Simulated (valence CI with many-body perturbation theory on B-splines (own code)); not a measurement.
Values are calculated unless marked as measured or tabulated.
## Mc XCV: input, log and results

The program does CI of the valence electrons with many-body perturbation theory for a frozen closed Dirac-Fock core.

Command, and the settings that its task file holds:

```sh
python run_cv.py task.json out
```

```
atom Mc  Z=115  mass_number=290  rms_radius_fm=6.1036
core [Ar]
valence 3d4
avg = 1
basis = S
breit = 1
cap = 10000
capref = 1200
cscale = 1
de = 0.0
dress = 0
eps = 2e-08
extrap = 1
h = 0.27
hh = 1
l2 = 3
lcore = 6
maxit = 60
n2 = 5
natural = 1
nlev = 21
nno = [3, 3, 3, 3, 1]
nroot = 26
nsp = [3, 3, 2, 2, 0]
pt2 = 1
qed = 1
rpa = 1
s1 = 1
s2 = 1
s3 = 1
screen = 1
tol = 2e-05
whole = 1
```

Task: What became of the run, and why?

Result: It gave no result: the electrons of core and valence do not add up to the charge. The program said: "core and valence hold 22 electrons, the ion has 21".
